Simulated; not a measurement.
C2H5FInN, 10 atoms. The species carries charge 0 and has multiplicity 1. Correlated methods include outer-core shells of In, which these sets cover unevenly. In: def2 effective core potential. The bonds changed during the relaxation, so this is another structure than the one it started from. All runs use 4 threads of an Arm Neoverse V1 on a shared host. Correlated methods freeze the cores.

(1) How many basis functions does each run have, and how long does it take? RKS r2SCAN-D4/def2-TZVPP energy and forces; RKS PBE0-D4/def2-QZVPP energy; RKS SPW92 (LDA)/def2-TZVPP energy; RKS B97M-V/def2-TZVPP energy; RHF-CCSD(T)/def2-SVP energy; RKS PBE0-D4/def2-TZVP relaxation (16 steps); RKS PBE0-D4/def2-TZVP frequencies; direct RPA on PBE orbitals/def2-TZVPP energy; RKS PBE0-D4/def2-SVP energy; RHF-MP2/def2-QZVPP energy; RKS ωB97M-V/def2-SVP energy; RHF-CCSD(T)/def2-TZVPP energy. (Estimate.)

Results:

(1) Computed: Other jobs shared the machine, so times are rough.

```
                                level                    job  functions  wall time  peak host memory (GiB)
                 RKS PBE0-D4/def2-SVP                 energy        107      1.1 s                    0.46
           RKS SPW92 (LDA)/def2-TZVPP                 energy        244      1.4 s                     0.3
                 RKS ωB97M-V/def2-SVP                 energy        107      4.3 s                    0.46
             RKS r2SCAN-D4/def2-TZVPP      energy and forces        244      5.5 s                    0.34
direct RPA on PBE orbitals/def2-TZVPP                 energy        244      6.5 s                     0.7
               RKS PBE0-D4/def2-QZVPP                 energy        460      7.5 s                     1.6
                 RHF-CCSD(T)/def2-SVP                 energy        107      9.5 s                    0.59
                RKS B97M-V/def2-TZVPP                 energy        244       10 s                    0.41
                   RHF-MP2/def2-QZVPP                 energy        460       26 s                     2.8
                RKS PBE0-D4/def2-TZVP  relaxation (16 steps)        204       62 s                    0.58
                RKS PBE0-D4/def2-TZVP            frequencies        204    2.5 min                    0.58
               RHF-CCSD(T)/def2-TZVPP                 energy        244    4.1 min                     5.7
```
